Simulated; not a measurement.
Compare A (`[SiH3]/N=C\[SiH2][SiH3]`) with its isomer B (`[SiH3]C1[SiH2]N[SiH2]1`).

Computed with an electronic-structure code on PBE0-D4/def2-TZVP structures; ΔE is electronic, products minus reactants. CBS: MP2 limit from def2 TZ/QZ plus the TZ coupled-cluster correction, frozen cores. Functionals use def2-TZVPP. B3LYP here is the variant with VWN-RPA as its local correlation; programs differ in this. Each species was taken in one conformer, which may not be the lowest.

Task: Which isomer does CCSD(T)/CBS put lower? Give the gap. (Estimate.)

Result: the program gave: B, by 58.3 kcal/mol.

Task: Give E(B) − E(A) in kcal/mol with MP2/def2-TZVPP, B3LYP, B3LYP-D4, PBE-D4, PBE0-D4, B2PLYP, r2SCAN-D4. (Estimate.)

Result: The calculation gave: MP2/def2-TZVPP -62.8, B3LYP -49.8, B3LYP-D4 -51.4, PBE-D4 -51.2, PBE0-D4 -57.2, B2PLYP -54.3, r2SCAN-D4 -56.4. None reverses the order clearly.

Largest T1 diagnostic: 0.014.

In def2-TZVPP, CCSD(T) changes the Hartree–Fock value by −2.7 kcal/mol (the triples alone add +0.7 kcal/mol) and MP2 changes it by −9.3 kcal/mol. The D4 term adds −1.6 kcal/mol with B3LYP and −0.7 kcal/mol with PBE0; it sums over pairs of atoms, weighted by their polarisabilities, and B3LYP, whose exchange is more repulsive, gets the larger term.

Wall times of runs on species here (14 atoms): PBE-D4/def2-TZVPP single point (2 runs), 3.4 to 4.4 s each; r2SCAN-D4/def2-TZVPP single point (2 runs), 6 to 8.5 s each; B3LYP-D4/def2-TZVPP single point (2 runs), 7 to 9.5 s each; CCSD(T)/def2-TZVPP single point (2 runs), 14 to 16 min each. They ran on 4 threads of Arm Neoverse V1 or Arm Neoverse V2. The hosts were shared, and the program was a development build.
